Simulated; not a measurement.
Nudged elastic band run: CH$_{6}$Cl$_{2}$OSn

input.yaml

```yaml
crystal:
  periodic: [false, false, false]
  atoms:
    - { symbol: Sn, position_ang: [-0.299638, -0.105911, -0.022359] }
    - { symbol: O, position_ang: [1.172055, 1.122381, 0.407074] }
    - { symbol: Cl, position_ang: [0.64417, -2.021576, -1.00491] }
    - { symbol: Cl, position_ang: [-1.258641, -0.838737, 1.990254] }
    - { symbol: C, position_ang: [-1.685836, 0.875799, -1.293773] }
    - { symbol: H, position_ang: [2.612619, -1.561394, 1.385737] }
    - { symbol: H, position_ang: [2.692133, -1.295452, 2.090803] }
    - { symbol: H, position_ang: [1.850632, 0.705122, 0.952342] }
    - { symbol: H, position_ang: [-1.240721, 1.832006, -1.594087] }
    - { symbol: H, position_ang: [-2.616733, 1.042508, -0.740042] }
    - { symbol: H, position_ang: [-1.869938, 0.245352, -2.170938] }
basis:
  gaussian: { orbitals: def2-SVP }
hamiltonian:
  xc: r2scanh
neb:
  order_check: false
  images: 9
  f_tol: 0.05
  max_iterations: 44
  final_atoms:
    - { symbol: Sn, position_ang: [0.07568085, -0.97882455, -0.14345616] }
    - { symbol: O, position_ang: [1.16458877, 1.12077097, 1.07899293] }
    - { symbol: Cl, position_ang: [-0.93996853, -2.92332579, -1.06054177] }
    - { symbol: Cl, position_ang: [-0.69036959, -1.08952625, 2.11653292] }
    - { symbol: C, position_ang: [-0.89841183, 0.6245611, -1.14268779] }
    - { symbol: H, position_ang: [2.08793629, 1.00382295, 1.3333898] }
    - { symbol: H, position_ang: [1.72704549, -1.38318468, -0.19212298] }
    - { symbol: H, position_ang: [0.67066009, 0.95270034, 1.8966581] }
    - { symbol: H, position_ang: [-0.15138386, 1.33625822, -1.5117581] }
    - { symbol: H, position_ang: [-1.54748004, 1.12158611, -0.41153065] }
    - { symbol: H, position_ang: [-1.49819563, 0.21525958, -1.96337529] }
  initial_path:
    images:
      - { positions_ang: [[-0.299638, -0.105911, -0.022359], [1.172055, 1.122381, 0.407074], [0.64417, -2.021576, -1.00491], [-1.258641, -0.838737, 1.990254], [-1.685836, 0.875799, -1.293773], [2.612619, -1.561394, 1.385737], [2.692133, -1.295452, 2.090803], [1.850632, 0.705122, 0.952342], [-1.240721, 1.832006, -1.594087], [-2.616733, 1.042508, -0.740042], [-1.869938, 0.245352, -2.170938]] }
      - { positions_ang: [[-0.26514478, -0.24385454, 0.00216869], [1.19804941, 1.06562776, 0.54994133], [0.47716898, -2.18294743, -1.03675084], [-1.28741192, -0.92624387, 1.99332145], [-1.58298588, 0.84854388, -1.27206158], [2.51123416, -1.27854759, 1.3072967], [2.56279292, -1.24583172, 1.79322105], [1.76385832, 0.89835455, 1.07923289], [-1.08036261, 1.71760654, -1.63215591], [-2.42600629, 1.11400669, -0.68861204], [-1.87109031, 0.23338372, -2.09550075]] }
      - { positions_ang: [[-0.23065156, -0.38179808, 0.02669637], [1.22404382, 1.00887453, 0.69280865], [0.31016795, -2.34431886, -1.06859167], [-1.31618283, -1.01375074, 1.99638891], [-1.48013576, 0.82128875, -1.25035015], [2.40984933, -0.99570117, 1.2288564], [2.43345284, -1.19621145, 1.49563911], [1.67708464, 1.09158711, 1.20612379], [-0.92000421, 1.60320709, -1.67022482], [-2.23527958, 1.18550538, -0.63718208], [-1.87224262, 0.22141544, -2.0200635]] }
      - { positions_ang: [[-0.19615834, -0.51974161, 0.05122406], [1.25003823, 0.95212129, 0.83567598], [0.14316693, -2.50569028, -1.10043251], [-1.34495375, -1.10125762, 1.99945636], [-1.37728564, 0.79403363, -1.22863873], [2.30846449, -0.71285476, 1.1504161], [2.30411276, -1.14659117, 1.19805716], [1.59031095, 1.28481966, 1.33301468], [-0.75964582, 1.48880763, -1.70829374], [-2.04455287, 1.25700407, -0.58575211], [-1.87339494, 0.20944717, -1.94462625]] }
      - { positions_ang: [[-0.16166513, -0.65768515, 0.07575174], [1.27603264, 0.89536805, 0.9785433], [-0.02383409, -2.66706171, -1.13227335], [-1.37372467, -1.18876449, 2.00252382], [-1.27443552, 0.76677851, -1.2069273], [2.20707965, -0.43000834, 1.0719758], [2.17477268, -1.0969709, 0.90047522], [1.50353727, 1.47805221, 1.45990557], [-0.59928742, 1.37440817, -1.74636265], [-1.85382616, 1.32850276, -0.53432215], [-1.87454725, 0.19747889, -1.86918901]] }
      - { positions_ang: [[-0.12717191, -0.79562869, 0.10027943], [1.30202705, 0.83861481, 1.12141063], [-0.19083512, -2.82843314, -1.16411418], [-1.40249559, -1.27627136, 2.00559127], [-1.17158541, 0.73952338, -1.18521588], [2.10569482, -0.14716193, 0.9935355], [2.0454326, -1.04735062, 0.60289327], [1.41676359, 1.67128476, 1.58679647], [-0.43892903, 1.26000871, -1.78443156], [-1.66309945, 1.40000145, -0.48289219], [-1.87569956, 0.18551061, -1.79375176]] }
      - { positions_ang: [[-0.08660136, -0.83226786, 0.05153231], [1.27453939, 0.89504605, 1.11292709], [-0.3406618, -2.84741167, -1.1433997], [-1.26007039, -1.23892234, 2.0277796], [-1.11695069, 0.71653093, -1.17671026], [2.10214311, 0.08303505, 1.06150636], [1.98175518, -1.11451743, 0.44389002], [1.26754289, 1.52756788, 1.64876879], [-0.38141999, 1.27525862, -1.72989687], [-1.63997557, 1.34431838, -0.46861988], [-1.80019878, 0.1914604, -1.82767646]] }
      - { positions_ang: [[-0.04603081, -0.86890703, 0.00278519], [1.24705174, 0.95147728, 1.10444355], [-0.49048848, -2.8663902, -1.12268522], [-1.11764519, -1.20157332, 2.04996793], [-1.06231598, 0.69353847, -1.16820465], [2.09859141, 0.31323203, 1.12947722], [1.91807776, -1.18168425, 0.28488677], [1.11832219, 1.38385099, 1.71074112], [-0.32391096, 1.29050852, -1.67536218], [-1.61685169, 1.28863531, -0.45434757], [-1.72469799, 0.1974102, -1.86160117]] }
      - { positions_ang: [[-0.00546026, -0.90554621, -0.04596192], [1.21956408, 1.00790851, 1.09596001], [-0.64031517, -2.88536873, -1.10197073], [-0.97521999, -1.1642243, 2.07215626], [-1.00768126, 0.67054601, -1.15969903], [2.0950397, 0.543429, 1.19744808], [1.85440033, -1.24885106, 0.12588352], [0.96910149, 1.24013411, 1.77271344], [-0.26640193, 1.30575842, -1.62082749], [-1.59372781, 1.23295224, -0.44007527], [-1.6491972, 0.20335999, -1.89552588]] }
      - { positions_ang: [[0.0351103, -0.94218538, -0.09470904], [1.19207643, 1.06433974, 1.08747647], [-0.79014185, -2.90434726, -1.08125625], [-0.83279479, -1.12687527, 2.09434459], [-0.95304654, 0.64755356, -1.15119341], [2.09148799, 0.77362598, 1.26541894], [1.79072291, -1.31601787, -0.03311973], [0.81988079, 1.09641723, 1.83468577], [-0.20889289, 1.32100832, -1.5662928], [-1.57060392, 1.17726917, -0.42580296], [-1.57369642, 0.20930979, -1.92945058]] }
      - { positions_ang: [[0.07568085, -0.97882455, -0.14345616], [1.16458877, 1.12077097, 1.07899293], [-0.93996853, -2.92332579, -1.06054177], [-0.69036959, -1.08952625, 2.11653292], [-0.89841183, 0.6245611, -1.14268779], [2.08793629, 1.00382295, 1.3333898], [1.72704549, -1.38318468, -0.19212298], [0.67066009, 0.95270034, 1.8966581], [-0.15138386, 1.33625822, -1.5117581], [-1.54748004, 1.12158611, -0.41153065], [-1.49819563, 0.21525958, -1.96337529]] }
```

Launched with:

```bash
$ dft run input.yaml --threads 4 --pin off --max-ram 5120MiB --backend cpu --events-out ev --progress --plain --runs-dir out
```

Output, in part (warnings, iteration lines, the closing report on the highest movable image, with atoms numbered from 0):

```
NEB end point (image 0): max|allowed force component| = 6.758e-3 eV/Å (the criterion of neb.relax_end_points is 1.000e-2)
NEB end point (image 10): max|allowed force component| = 1.320e-2 eV/Å (the criterion of neb.relax_end_points is 1.000e-2)
NEB iter   1: max|band force component| = 7.292e1 eV/Å  barrier→ = 15.3100 eV  barrier← = 15.7533 eV  Δτ_max = 0.2000 Å  (302 SCF iters)
NEB iter   2: max|band force component| = 1.496e1 eV/Å  barrier→ = 2.1637 eV  barrier← = 2.6069 eV  Δτ_max = 0.2000 Å  (286 SCF iters)
NEB iter   3: max|band force component| = 8.997e0 eV/Å  barrier→ = 1.5209 eV  barrier← = 1.9642 eV  Δτ_max = 0.2000 Å  (256 SCF iters)
NEB iter   4: max|band force component| = 4.139e0 eV/Å  barrier→ = 1.5097 eV  barrier← = 1.9529 eV  Δτ_max = 0.2000 Å  (257 SCF iters)
NEB iter   5: max|band force component| = 2.412e0 eV/Å  barrier→ = 1.3585 eV  barrier← = 1.8017 eV  Δτ_max = 0.2000 Å  (256 SCF iters)
NEB iter   6: max|band force component| = 1.894e0 eV/Å  barrier→ = 1.1253 eV  barrier← = 1.5686 eV  Δτ_max = 0.1988 Å  (255 SCF iters)
NEB iter   7: max|band force component| = 3.343e0 eV/Å  barrier→ = 1.1391 eV  barrier← = 1.5824 eV  Δτ_max = 0.0994 Å  (256 SCF iters)
NEB iter   8: max|band force component| = 1.073e0 eV/Å  barrier→ = 1.0125 eV  barrier← = 1.4557 eV  Δτ_max = 0.1983 Å  (259 SCF iters)
NEB iter   9: max|band force component| = 4.029e0 eV/Å  barrier→ = 0.7761 eV  barrier← = 1.2194 eV  Δτ_max = 0.1000 Å  (255 SCF iters)
NEB iter  10: max|band force component| = 6.539e-1 eV/Å  barrier→ = 0.8338 eV  barrier← = 1.2771 eV  Δτ_max = 0.1989 Å  (256 SCF iters)
NEB iter  11: max|band force component| = 8.832e-1 eV/Å  barrier→ = 0.9521 eV  barrier← = 1.3953 eV  CI = image 5  Δτ_max = 0.1982 Å  (256 SCF iters)
NEB iter  12: max|band force component| = 7.557e-1 eV/Å  barrier→ = 0.9613 eV  barrier← = 1.4045 eV  CI = image 5  Δτ_max = 0.2000 Å  (254 SCF iters)
NEB iter  13: max|band force component| = 1.039e0 eV/Å  barrier→ = 1.2784 eV  barrier← = 1.7217 eV  CI = image 5  Δτ_max = 0.2000 Å  (256 SCF iters)
NEB iter  14: max|band force component| = 6.274e-1 eV/Å  barrier→ = 1.3643 eV  barrier← = 1.8075 eV  CI = image 5  Δτ_max = 0.1809 Å  (255 SCF iters)
NEB iter  15: max|band force component| = 5.781e-1 eV/Å  barrier→ = 1.3610 eV  barrier← = 1.8042 eV  CI = image 5  Δτ_max = 0.0817 Å  (257 SCF iters)
NEB iter  16: max|band force component| = 4.862e-1 eV/Å  barrier→ = 1.3355 eV  barrier← = 1.7788 eV  CI = image 5  Δτ_max = 0.0458 Å  (253 SCF iters)
NEB iter  17: max|band force component| = 3.868e-1 eV/Å  barrier→ = 1.3313 eV  barrier← = 1.7745 eV  CI = image 5  Δτ_max = 0.0516 Å  (244 SCF iters)
NEB iter  18: max|band force component| = 2.060e-1 eV/Å  barrier→ = 1.3292 eV  barrier← = 1.7724 eV  CI = image 5  Δτ_max = 0.0241 Å  (229 SCF iters)
NEB iter  19: max|band force component| = 1.074e-1 eV/Å  barrier→ = 1.3286 eV  barrier← = 1.7719 eV  CI = image 5  Δτ_max = 0.0293 Å  (240 SCF iters)
NEB iter  20: max|band force component| = 9.445e-2 eV/Å  barrier→ = 1.3279 eV  barrier← = 1.7711 eV  CI = image 5  Δτ_max = 0.0277 Å  (254 SCF iters)
NEB iter  21: max|band force component| = 5.417e-2 eV/Å  barrier→ = 1.3271 eV  barrier← = 1.7703 eV  CI = image 5  Δτ_max = 0.0381 Å  (255 SCF iters)
NEB iter  22: max|band force component| = 9.009e-2 eV/Å  barrier→ = 1.3265 eV  barrier← = 1.7697 eV  CI = image 5  Δτ_max = 0.0191 Å  (252 SCF iters)
NEB iter  23: max|band force component| = 3.052e-2 eV/Å  barrier→ = 1.3262 eV  barrier← = 1.7694 eV  CI = image 5  Δτ_max = 0.0000 Å  (507 SCF iters)
Total energy: -34047.61352903 eV, -1251.2267188904 hartree
Atom 0 at    -0.011171    -0.616747     0.114060 Å, force    -0.002746     0.001687     0.004025 eV/Å
Atom 1 at     1.476471     0.805898     0.713888 Å, force    -0.000632    -0.001148     0.009801 eV/Å
Atom 2 at     0.289814    -2.464619    -1.337376 Å, force     0.000257     0.001449    -0.000903 eV/Å
Atom 3 at    -1.282232    -1.178172     2.012538 Å, force    -0.003632    -0.000731    -0.000044 eV/Å
Atom 4 at    -1.190014     0.714671    -1.066066 Å, force     0.008924    -0.000356     0.008564 eV/Å
Atom 5 at     1.851612    -0.358256     1.105930 Å, force    -0.008035     0.001376     0.003621 eV/Å
Atom 6 at     1.668762    -1.308932     1.006166 Å, force     0.007582     0.000598    -0.009206 eV/Å
Atom 7 at     1.342659     1.613875     1.230931 Å, force     0.003356     0.001058    -0.007679 eV/Å
Atom 8 at    -0.520201     1.294174    -1.712666 Å, force    -0.001435    -0.003657    -0.005096 eV/Å
Atom 9 at    -1.745439     1.381745    -0.395550 Å, force    -0.000001    -0.001202    -0.000205 eV/Å
Atom 10 at    -1.880158     0.116461    -1.671755 Å, force    -0.003638     0.000925    -0.002879 eV/Å
Dipole moment:     0.021597     0.823909    -0.009308 e Å
```

The run converged. A vibrational analysis at the climbing image gives one clearly imaginary mode, 1219i cm⁻¹: a first-order saddle point. The orbitals stay closed-shell, which can raise the energy where a bond breaks towards radicals; this wasn't checked here.

Final band (atoms are numbered from 1 in the order of the input):

```csv
image,path coordinate (Å),energy (kJ/mol),Sn1–O2 (Å),H6–H7 (Å),Sn1–H7 (Å)
0,0.00,0.0,1.96,0.76,3.85
1,0.79,1.0,1.96,0.76,3.72
2,1.58,5.4,1.97,0.76,3.49
3,2.37,17.9,1.98,0.76,3.06
4,3.16,52.8,2.00,0.77,2.51
5,3.95,128.0,2.14,0.97,2.02
6,4.68,24.1,2.43,1.63,1.75
7,5.42,-14.8,2.63,2.08,1.70
8,6.16,-30.0,2.68,2.43,1.70
9,6.89,-38.6,2.66,2.65,1.70
10,7.63,-42.8,2.66,2.86,1.70
```

The run took 21 min on 4 threads of Arm Neoverse N1 (shared host), peak memory 0.4 GiB.
